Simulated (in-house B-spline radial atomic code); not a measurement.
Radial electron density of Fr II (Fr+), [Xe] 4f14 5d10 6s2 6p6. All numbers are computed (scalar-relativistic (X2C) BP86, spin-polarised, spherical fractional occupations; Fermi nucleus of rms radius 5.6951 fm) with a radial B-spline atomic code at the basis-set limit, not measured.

One-electron X2C: radii and densities carry no picture-change correction, so inner-shell <1/r> comes out high (for 1s by about 2 % at Z = 33, 5 % at 54, 10 % at 75, 30 % at 118) and <r> low.

Columns: r (bohr), 4πr²n(r) (electrons per bohr), bar.

```
 0.00023    4.581 #
0.000287    6.115 ##
0.000358    8.105 ##
0.000447     10.7 ###
0.000559    14.07 ####
0.000697    18.33 #####
0.000871    23.79 ######
 0.00109     30.7 ########
 0.00136    39.12 ##########
 0.00169    49.09 #############
 0.00212    61.32 ################
 0.00264    74.75 ####################
  0.0033    89.45 #######################
 0.00412    104.1 ###########################
 0.00514    117.1 ###############################
 0.00642    126.6 #################################
 0.00801    130.6 ##################################
    0.01    128.1 ##################################
  0.0125    120.2 ################################
  0.0156    111.4 #############################
  0.0195    108.5 ############################
  0.0243    117.8 ###############################
  0.0304    139.1 #####################################
  0.0379    161.1 ##########################################
  0.0473    167.6 ############################################
  0.0591    152.4 ########################################
  0.0738    133.3 ###################################
  0.0921    136.1 ####################################
   0.115    155.7 #########################################
   0.144    152.9 ########################################
   0.179    117.6 ###############################
   0.224    93.45 #########################
   0.279    104.9 ############################
   0.349    108.1 ############################
   0.436    76.67 ####################
   0.544    44.82 ############
   0.679    33.89 #########
   0.848    28.56 #######
    1.06    18.96 #####
    1.32    11.13 ###
    1.65    7.424 ##
    2.06    5.199 #
    2.57    2.941 #
    3.21    1.174 
    4.01   0.3056 
    5.01  0.04765 
    6.25 0.004255 
     7.8 0.0001901
```

On this grid the curve has 4 maxima, near 0.00801, 0.0473, 0.115, 0.349 bohr.

The 6s down radial function P(r) = rR(r), positive near the nucleus:

```json
{"r (bohr)": "0.00023", "P": "0.02796"}
{"r (bohr)": "0.000358", "P": "0.03714"}
{"r (bohr)": "0.000559", "P": "0.04882"}
{"r (bohr)": "0.000871", "P": "0.06324"}
{"r (bohr)": "0.00136", "P": "0.08051"}
{"r (bohr)": "0.00212", "P": "0.09944"}
{"r (bohr)": "0.0033", "P": "0.1168"}
{"r (bohr)": "0.00514", "P": "0.1258"}
{"r (bohr)": "0.00801", "P": "0.1137"}
{"r (bohr)": "0.0125", "P": "0.06371"}
{"r (bohr)": "0.0195", "P": "-0.03238"}
{"r (bohr)": "0.0304", "P": "-0.1404"}
{"r (bohr)": "0.0473", "P": "-0.1512"}
{"r (bohr)": "0.0738", "P": "0.03783"}
{"r (bohr)": "0.115", "P": "0.2324"}
{"r (bohr)": "0.179", "P": "-0.007179"}
{"r (bohr)": "0.279", "P": "-0.3257"}
{"r (bohr)": "0.436", "P": "0.158"}
{"r (bohr)": "0.679", "P": "0.4372"}
{"r (bohr)": "1.06", "P": "-0.4211"}
{"r (bohr)": "1.65", "P": "-0.8951"}
{"r (bohr)": "2.57", "P": "-0.4601"}
{"r (bohr)": "4.01", "P": "-0.07891"}
{"r (bohr)": "6.25", "P": "-0.003347"}
```

Time and hardware: the calculation behind this needed 0.77 s on one thread (processor not recorded).
